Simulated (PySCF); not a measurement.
Level of theory: TPSSh-D3(BJ)/def2-TZVP // TPSS-D3(BJ)/def2-SVP (PySCF). All species are isolated molecules in the gas phase. One relaxed conformer stands for a flexible species; it need not be the lowest. 

Reference species: [Cd(OH)(F)] (neutral, multiplicity 1).

- HOMO: -7.54 eV
- HOMO–LUMO gap: 5.21 eV
- mean distance from the central atom to its bonded neighbours: 1.952 Å
- coordination number: 2

Changed species: [Cd(OH)(OCH3)] (Y = OCH3; the reference has Y = F).

Problem. Give the shifts of the HOMO, HOMO–LUMO gap, mean distance from the central atom to its bonded neighbours and coordination number.

Solution. the HOMO rises by 1.11 eV, to -6.43 eV; the HOMO–LUMO gap falls by 0.68 eV, to 4.53 eV; the mean distance from the central atom to its bonded neighbours increases by 0.026 Å, to 1.978 Å; the coordination number is nearly the same.
